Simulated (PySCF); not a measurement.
Choosing a molecule for a target property.

All species are isolated and taken at one optimised geometry, non-relativistic unless stated. Electronic properties by PySCF.

The conformers computed, where there is a choice (atom-mapped SMILES and torsion angles):
- `[PH2:1][SiH2:2][S:3][SiH2:4][CH:5]1[CH2:6][CH2:7]1`: P1–Si2–S3–Si4 167°, Si2–S3–Si4–C5 -177°, S3–Si4–C5–C6 119°, H–P1–Si2–S3 41°, H–P1–Si2–S3 -52°
- `[CH2:1]=[CH:2][n:3]1[n:4][n:5][cH:6][c:7]1[Cl:8]`: C1–C2–N3–N4 0°
- `[H]/[N:4]=[C:3](\[CH:2]=[CH2:1])[C:5](=[CH2:6])[F:7]`: C1–C2–C3–N4 0°, C2–C3–C5–C6 180°

**Question.** Wanted: lowest triplet excitation (Tamm–Dancoff) between 2.6 eV and 3 eV (TDA CAM-B3LYP/def2-SVPD) and electronic spatial extent ⟨r²⟩ about the centre of nuclear charge below 2000 bohr² (CAM-B3LYP/def2-SVPD), at GFN2-xTB geometries. Which candidate meets both?
A. `Clc1nccnn1`
B. `P[SiH2]S[SiH2]C1CC1`
C. `C=CN1N=NC=C1Cl`
D. `[H]/N=C(\C=C)C(=C)F`

**Answer.** D. Computed values:
```csv
species,lowest triplet excitation (Tamm–Dancoff),electronic spatial extent ⟨r²⟩ about the centre of nuclear charge
Clc1nccnn1,2.45 eV,786 bohr²
[H]/N=C(\C=C)C(=C)F,2.81 eV,800 bohr²
C=CN1N=NC=C1Cl,3.73 eV,1063 bohr²
P[SiH2]S[SiH2]C1CC1,5.53 eV,2818 bohr²
```

**Question.** Wanted: smallest rotational constant above 0.7 GHz (GFN2-xTB) and static isotropic polarisability below 68 au (CAM-B3LYP/def2-SVPD), at GFN2-xTB geometries. Which candidate meets both?
A. `P[SiH2]S[SiH2]C1CC1`
B. `Clc1nccnn1`
C. `[H]/N=C(\C=C)C(=C)F`
D. `C=CN1N=NC=C1Cl`

**Answer.** B. Computed values:
```
            species  smallest rotational constant  static isotropic polarisability
P[SiH2]S[SiH2]C1CC1                     0.383 GHz                         138.0 au
     C=CN1N=NC=C1Cl                     1.019 GHz                          81.4 au
         Clc1nccnn1                     1.373 GHz                          66.3 au
[H]/N=C(\C=C)C(=C)F                     1.435 GHz                          69.3 au
```

Run times: 4 timed runs behind this (TDDFT CAM-B3LYP/def2-SVPD; inputs of 9 to 18 atoms) took 33 s to 1.9 min of wall time each, on one thread of various Arm Neoverse and Intel Xeon processors (where recorded). Some hosts were shared, so the times are rough.
